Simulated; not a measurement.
Results of a calculation; reference values are marked as such.
Species: No XXX. Configuration: [Xe] 4f14 5d5. Code: a radial shooting solver on a logarithmic mesh with Libxc functionals. Model: scalar-relativistic Kohn-Sham, PBE, spin-polarised, spherical densities, finite nucleus; open shells are filled with parallel spins first (spin-orbit coupling, left out, can overturn this in heavy ions); Fermi nuclear charge, rms radius 5.9 fm (estimated from 0.836 A^(1/3) + 0.57 fm).

Radial electron density D(r) = 4 pi r^2 rho(r):

r (bohr)  D(r) (e/bohr)  spin D(r)
0.002218          87.78   -0.00130
0.002541          98.42   -0.00143
0.002911          109.2   -0.00155
0.003336          119.9   -0.00165
0.003821          129.9   -0.00173
0.004413          139.3   -0.00178
0.005056          146.4   -0.00179
0.005793          151.1   -0.00174
0.006637          153.2   -0.00163
0.007604          152.4   -0.00141
0.008711          148.9   -0.00102
0.009981          143.7  -0.000251
0.01143           137.9    0.00128
0.0131            133.4    0.00437
0.01501           132.3     0.0105
0.0172            136.2     0.0225
0.01986           147.0     0.0469
0.02275           162.6     0.0888
0.02607           180.7      0.161
0.02986           196.9      0.278
0.03421           206.1      0.458
0.0392            205.2      0.717
0.04491           194.3       1.06
0.05145           178.4       1.46
0.05895           165.9       1.87
0.06753           164.4       2.16
0.07799           176.5       2.19
0.08936           193.5       1.84
0.1024            202.5       1.14
0.1173            193.6      0.362
0.1344            168.5    -0.0343
0.154             141.5      0.415
0.1764            128.9       1.77
0.2021            135.1       3.41
0.2315            147.6       4.21
0.2652            147.7       3.38
0.3039            127.5       1.37
0.3509            93.50    -0.0659
0.4021            65.89       1.18
0.4606            50.56       5.08
0.5278            43.32       9.54
0.6046            36.02       11.7
0.6927            25.45       10.4
0.7936            14.28       6.90
0.9093            6.150       3.40
1.042             1.983       1.23
1.193            0.4642      0.321
1.378           0.06716     0.0513
1.579          0.007084    0.00584
1.809         0.0004686   0.000411

D(r) has 4 maxima, at r = 0.00685, 0.0362, 0.103, 0.249 bohr, and minima at 0.0145, 0.0644, 0.179 bohr, inside which lie 1.81, 10.72, 30.17 electrons.

Run time: the calculation behind this needed 0.29 s of wall time on one thread (processor not recorded).
